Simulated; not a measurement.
Rn+, 85 electrons, occupied as [Hg] 6p5. Method: scalar-relativistic Kohn-Sham, PBE, spin-unpolarised, spherical densities, finite nucleus; Fermi nuclear charge, rms radius 5.6915 fm; computed with a radial shooting solver on a logarithmic mesh with Libxc functionals.

Radial electron density D(r) = 4 pi r^2 rho(r):

| r (bohr) | D(r) (e/bohr) |
|---|---|
| 0.000915 | 13.80 |
| 0.00124 | 20.96 |
| 0.001681 | 31.19 |
| 0.00226 | 44.71 |
| 0.003062 | 62.39 |
| 0.004117 | 82.30 |
| 0.00558 | 102.5 |
| 0.007502 | 117.2 |
| 0.01017 | 121.7 |
| 0.01378 | 115.1 |
| 0.01853 | 107.7 |
| 0.02511 | 116.6 |
| 0.03376 | 145.0 |
| 0.04575 | 165.5 |
| 0.062 | 148.4 |
| 0.08336 | 130.1 |
| 0.113 | 150.7 |
| 0.1519 | 146.1 |
| 0.2059 | 97.73 |
| 0.279 | 101.2 |
| 0.3751 | 100.7 |
| 0.5084 | 53.65 |
| 0.6835 | 32.86 |
| 0.9263 | 25.15 |
| 1.245 | 13.07 |
| 1.688 | 6.701 |
| 2.287 | 3.809 |
| 3.075 | 1.449 |
| 4.168 | 0.2707 |
| 5.604 | 0.02272 |
| 7.595 | 0.0005393 |

D(r) has 4 maxima, at r = 0.00977, 0.0465, 0.129, 0.327 bohr, and minima at 0.0191, 0.0827, 0.232 bohr, inside which lie 1.85, 10.95, 30.07 electrons.

Time and hardware: the calculation behind this took 0.17 s of wall time on one thread (processor not recorded).
